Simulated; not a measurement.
All-electron atom: Sc III in [Ar] 3d0.5 4s0.5 (fractional occupations, a model configuration).

Method: Dirac Kohn-Sham, PBE, spin-unpolarised, spherical densities, finite nucleus; open shells are shared between the two j in proportion to 2j + 1; Fermi nuclear charge, rms radius 3.5459 fm; computed with a radial shooting solver on a logarithmic mesh with Libxc functionals.

Energy parts (hartree):
| part | energy |
|---|---|
| total | -763.29027 |
| kinetic | 770.04020 |
| electron-nucleus | -1801.49479 |
| Hartree | 306.60366 |
| exchange-correlation | -38.43934 |

Orbitals (lengths in bohr, moments of r in powers of bohr; <r^-3> diverges for s and p1/2; r(max) is where P^2 peaks):
| orbital | occ. | eigenvalue (hartree) | <r^-3> | <r> | <r^4> | r(max) |
|---|---|---|---|---|---|---|
| 1s1/2 | 2 | -162.2594 | - | 0.07304 | 0.0001326 | 0.04780 |
| 2s1/2 | 2 | -18.12433 | - | 0.3433 | 0.03446 | 0.2836 |
| 2p1/2 | 2 | -15.07446 | - | 0.3059 | 0.02780 | 0.2309 |
| 2p3/2 | 4 | -14.90392 | 219.9 | 0.3085 | 0.02861 | 0.2330 |
| 3s1/2 | 2 | -2.69411 | - | 1.067 | 2.763 | 0.9244 |
| 3p1/2 | 2 | -1.91354 | - | 1.146 | 4.093 | 0.9597 |
| 3p3/2 | 4 | -1.89430 | 24.98 | 1.153 | 4.198 | 0.9658 |
| 3d3/2 | 0.2 | -0.74439 | 1.773 | 1.494 | 17.72 | 1.049 |
| 3d5/2 | 0.3 | -0.74294 | 1.757 | 1.497 | 17.84 | 1.051 |
| 4s1/2 | 0.5 | -0.62226 | - | 3.021 | 158.5 | 2.690 |
| 4p1/2 | 0 | -0.46734 | - | 3.527 | 297.8 | 3.132 |
| 4p3/2 | 0 | -0.46513 | 2.869 | 3.542 | 302.7 | 3.148 |
| 4d3/2 | 0 | -0.26402 | 0.2420 | 4.980 | 1214 | 4.572 |
| 4d5/2 | 0 | -0.26382 | 0.2405 | 4.983 | 1218 | 4.576 |

The highest occupied level is 4s1/2 at -16.933 eV. Summed over all electrons, <r^2> = 19.50 bohr^2, which gives a Langevin (diamagnetic) susceptibility term of -15.4 x 10^-6 cm^3/mol. The electron density at the nucleus is 7260 e/bohr^3. The density falls to 0.001 e/bohr^3 at r = 3.61 bohr.

Cost: the calculation behind this took 0.11 s of wall time on one thread (processor not recorded).
